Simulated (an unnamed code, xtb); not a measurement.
C2H5F2Si+: which of two structures lies lower

Structure X is a singlet given by its coordinates and structure Y is `CC[Si+](F)F`, a singlet. Both are isolated ions in the gas phase, relaxed with B3LYP-D3(BJ)/def2-SVP; the shapes shown needn't be the lowest conformers.

X (Å):

```xyz
10

C    -0.5640    0.5341    0.6297
C    -1.1988    0.4131    1.8409
F     1.4212    1.3555    2.7508
F     1.1582   -1.2430    2.3649
Si    0.5129    0.0722    2.9794
H    -0.3596   -0.3426    0.0011
H    -0.1801    1.5012    0.2794
H    -1.7249   -0.5253    2.0779
H    -1.5444    1.3227    2.3571
H    -0.0524   -0.0698    4.3220
```

Close contacts (Å): C1–C2 1.37, C2–Si5 2.08, F3–Si5 1.59, F4–Si5 1.59, C1–H6 1.10, C1–H7 1.10, C2–H8 1.10, C2–H9 1.10, Si5–H10 1.46.

Y (Å):

```json
{"atom": "C", "x (Å)": "-1.2379", "y (Å)": "-0.8086", "z (Å)": "1.8836"}
{"atom": "C", "x (Å)": "-0.1252", "y (Å)": "-1.8131", "z (Å)": "2.2275"}
{"atom": "F", "x (Å)": "-0.6742", "y (Å)": "-1.2313", "z (Å)": "-1.0281"}
{"atom": "F", "x (Å)": "-2.5916", "y (Å)": "0.4579", "z (Å)": "-0.4736"}
{"atom": "Si", "x (Å)": "-1.5065", "y (Å)": "-0.5220", "z (Å)": "0.0985"}
{"atom": "H", "x (Å)": "-1.0620", "y (Å)": "0.2034", "z (Å)": "2.3019"}
{"atom": "H", "x (Å)": "-2.2345", "y (Å)": "-1.1065", "z (Å)": "2.2684"}
{"atom": "H", "x (Å)": "-0.3357", "y (Å)": "-2.8147", "z (Å)": "1.8277"}
{"atom": "H", "x (Å)": "0.8567", "y (Å)": "-1.4824", "z (Å)": "1.8614"}
{"atom": "H", "x (Å)": "-0.0689", "y (Å)": "-1.8911", "z (Å)": "3.3229"}
```

Q: Estimate E(Y) − E(X) at the level CCSD(T)/def2-SVP + ΔMP2/def2-TZVPP.

A: Calculated at CCSD(T)/def2-SVP + ΔMP2/def2-TZVPP: E(Y) − E(X) = −8.0 kcal/mol, so structure Y lies lower.

Level by level:

```tsv
level	geometry	E(Y) − E(X) (kcal/mol)	departure from the last row (kcal/mol)	job, with rough time for the two
GFN2-xTB	GFN2-xTB	−12.5	−4.6	optimisation
HF/STO-3G	GFN2-xTB	−39.9	−32.0	single point, 0.35 s
r2SCAN-D4/def2-SVP	GFN2-xTB	−8.7	−0.8	single point, 4.2 s
B3LYP-D3(BJ)/def2-SVP	B3LYP-D3(BJ)/def2-SVP	−8.7	−0.8	optimisation, 49 s
HF/def2-SVP	B3LYP-D3(BJ)/def2-SVP	−3.6	+4.3	part of the CCSD(T) run
MP2/def2-SVP	B3LYP-D3(BJ)/def2-SVP	−12.2	−4.2	part of the CCSD(T) run
CCSD(T)/def2-SVP	B3LYP-D3(BJ)/def2-SVP	−9.2	−1.3	single point
CCSD(T)/def2-SVP + ΔMP2/def2-TZVPP	B3LYP-D3(BJ)/def2-SVP	−8.0		single point, 23 s
```

None of the levels shown reverses the order. The largest departure from CCSD(T)/def2-SVP + ΔMP2/def2-TZVPP is that of HF/STO-3G, 32.0 kcal/mol. The last row adds to CCSD(T) the change of the MP2 difference between the two basis sets, here +1.3 kcal/mol.

With harmonic frequencies from B3LYP-D3(BJ)/def2-SVP (ideal gas, rigid rotor, one conformer each, 298.15 K, 1 atm): on the last row, ΔE + ΔZPE = −5.9 kcal/mol. A mode under 50 cm⁻¹ makes harmonic enthalpies and free energies unreliable, so none is given.

The correlated steps freeze 9 core orbitals. Run with the unnamed code, xtb 6.7.1; the last row on 2 threads of Arm Neoverse V1 on a shared host.
